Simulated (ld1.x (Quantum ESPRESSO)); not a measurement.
thulium: ultrasoft pseudisation with PBE, fully relativistic reference atom.

```json
{"Element": "thulium (Tm)", "Generator": "ld1.x (Quantum ESPRESSO) 7.5", "Type": "ultrasoft", "Functional": "PBE", "Relativity": "fully relativistic", "Frozen core": "[Kr]", "Valence charge": "33", "Reference configuration": "4d10 4f13 5s2 5p6 5d0 6s2 6p0", "Partial waves": "5s (bound): rcut 1.65, rcutus 2.00 bohr; 6s (bound): rcut 1.65, rcutus 2.00 bohr; 5p (bound): rcut 2.30, rcutus 2.80 bohr; 6p (bound, empty): rcut 2.30, rcutus 2.80 bohr; 4d (bound): rcut 0.80, rcutus 1.00 bohr; 5d (bound, empty): rcut 0.80, rcutus 1.00 bohr; 4f (bound): rcut 0.65, rcutus 0.80 bohr; 4f channel at 5 Ry: rcut 0.65, rcutus 0.80 bohr", "Local potential": "all-electron potential smoothed inside 0.85 bohr (lloc = -1)", "Core correction": "none", "Augmentation charge": "built from norm-conserving waves at rcut, not smoothed further"}
```

Open shells are filled in proportion to 2j + 1 (rel_dist='average').

Question: Does this generation succeed?

Answer: No. ld1.x (Quantum ESPRESSO) 7.5 stopped with "compute_chi: chi too large beyond r_c": the function χ = (ε − T − V_loc)φ does not vanish beyond the cutoff radius.

The calculation behind this lasted 0.78 s of wall time on one thread (processor not recorded).
